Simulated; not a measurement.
Reactions of C₂H₄Cl₂Si (`C=C[SiH](Cl)Cl`).

Calculated with an electronic-structure code (gas phase, PBE0-D4/def2-TZVP geometries, no zero-point term in ΔE). CCSD(T)/CBS adds triple-zeta CCSD(T) − MP2 to the extrapolated MP2 energy (def2 sets, frozen cores). This one scheme is used for every species. For Br, Ge outer-core shells are correlated without core-valence functions, which leaves a few kJ/mol of doubt a bond. Scalar relativity is left out up to krypton. Each species was taken in one conformer, which may not be the lowest.

(1) Order these by ΔE at CCSD(T)/CBS, lowest first. (Best estimate.)
A. `C=C[SiH](Cl)Cl` + `[NH2][GeH2][F]` → `C=C[NH][GeH2][F]` + `Cl[SiH2]Cl`
B. `C=C[SiH](Cl)Cl` + HBr → `C=CBr` + `Cl[SiH2]Cl`
C. `C=C[SiH](Cl)Cl` + H₂S → `S[SiH](Cl)Cl` + `C=C`
D. `C=C[SiH](Cl)Cl` + `C[Si](C)(N)S` → `C=C[SiH](N)Cl` + `C[Si](C)(S)Cl`
E. `C=C[SiH](Cl)Cl` + `N[SiH2]N[SiH2]O` → `N[SiH](Cl)Cl` + `C=C[SiH2]N[SiH2]O`
F. `C=C[SiH](Cl)Cl` + `N[SiH](O)O` → `O[SiH](O)N[SiH](Cl)Cl` + `C=C`

Largest T1 diagnostic: 0.012, for `C=C[NH][GeH2][F]`.

Answers

(1) F (-66.3 kJ/mol), C (-48.0 kJ/mol), D (-16.3 kJ/mol), E (+3.3 kJ/mol), A (+54.6 kJ/mol), B (+63.4 kJ/mol).

Wall times of runs on species here: PBE0-D4/def2-TZVP vibrational analysis (12 runs), 2.9 s to 3 min each. They ran on 2 to 4 threads of various AMD EPYC and Arm Neoverse processors (where recorded). Some shared hosts; development build.
